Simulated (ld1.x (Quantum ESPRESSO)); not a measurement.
**Pseudopotential generation for curium: RRKJ, PBE, scalar-relativistic.**

Cm, norm-conserving RRKJ (Kleinman–Bylander form), made with ld1.x (Quantum ESPRESSO) 7.5 (PBE, scalar-relativistic). Core [Xe] 4f14 5d10 6s2, reference 5f7 6p6 6d1 7s2 7p0. Waves: 7s (bound): rc 2.50 bohr; 6p (bound): rc 1.95 bohr; 5f (bound): rc 1.50 bohr; 6d (bound): rc 3.30 bohr. Local part: the d channel. Core correction: a·sin(br)/r model core, default radius (core density twice the valence density).

All-electron outer shells of the reference configuration (PBE, scalar-relativistic, ld1.x):

```
shell  level (eV)  outermost node (bohr)  outermost maximum (bohr)
   5d     -121.04                   0.40                      0.73
   6s      -56.05                   0.72                      1.23
   6p      -25.95                   0.82                      1.49
   5f       -6.80                   0.40                      0.91
   7s       -4.53                   1.60                      3.23
   6d       -2.01                   0.98                      2.25
   7p       -1.11                   2.06                      4.82
```

Problem. Does the generator finish with these settings?

Solution. No. ld1.x (Quantum ESPRESSO) 7.5 stopped with "compute_chi: n is too large": the Bessel-function wave could not be built (negative determinant in compute_phi), and the routine for χ then failed on it.

Timing: the calculation behind this lasted 1.3 s of wall time on one thread (processor not recorded).
